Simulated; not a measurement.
Species: the phosphorus ion P2+. Configuration: [Ne] 3s2 3p1 (the NIST ground configuration). All-electron calculation, non-relativistic Kohn-Sham, MS2 meta-GGA, spin-polarised, spherical densities, point nucleus; open shells are filled with parallel spins first; meta-GGA in the generalised Kohn-Sham scheme. Program: a radial shooting solver on a logarithmic mesh with Libxc functionals.

Radial electron density D(r) = 4 pi r^2 rho(r):

```
   r/bohr * D(r) (the largest magnitude, 17.1, reaches the edge; | marks zero)
 0.007147 |   *
 0.009159 |     *
  0.01183 |        *
  0.01516 |            *
  0.01958 |                  *
   0.0251 |                         *
  0.03242 |                                  *
  0.04154 |                                           *
  0.05366 |                                                   *
  0.06877 |                                                      *
  0.08883 |                                                   *
   0.1138 |                                            *
    0.147 |                                    *
   0.1884 |                                  *
   0.2434 |                                       *
   0.3119 |                                                *
   0.4029 |                                                  *
   0.5163 |                                        *
    0.667 |                        *
   0.8616 |          *
    1.104 |      *
    1.426 |      *
    1.828 |     *
    2.361 |  *
    3.025 |*
    3.908 *
    5.008 *
    6.469 *
```

D(r) has 3 maxima, at r = 0.0704, 0.372, 1.47 bohr, and minima at 0.180, 1.23 bohr, inside which lie 2.20, 10.43 electrons.

Cost: the calculation behind this took 0.12 s (wall time) on one thread (processor not recorded).
